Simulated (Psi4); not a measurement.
P atom, sextet (a higher spin typed on purpose: the ground state is a quartet, so this is an excited state).

Input for Psi4:
```
memory 2 GB

molecule {
0 6
P     0.00000000    0.00000000    0.00000000
}

set {
  basis 6-31g**
  reference uhf
}

energy('mp2')
print_variables()
```

### Question
What is the computed number of basis functions (MP2/6-31G**)?

### Answer
19

### Question
Give the total energy at the level MP2/6-31G**.

### Answer
-340.1655 Eh

This energy belongs to the sextet on which the SCF converged, which isn't shown to be the lowest sextet. One electron has to leave the 3s and 3p shells, and 6-31G** has no diffuse functions to describe it well.
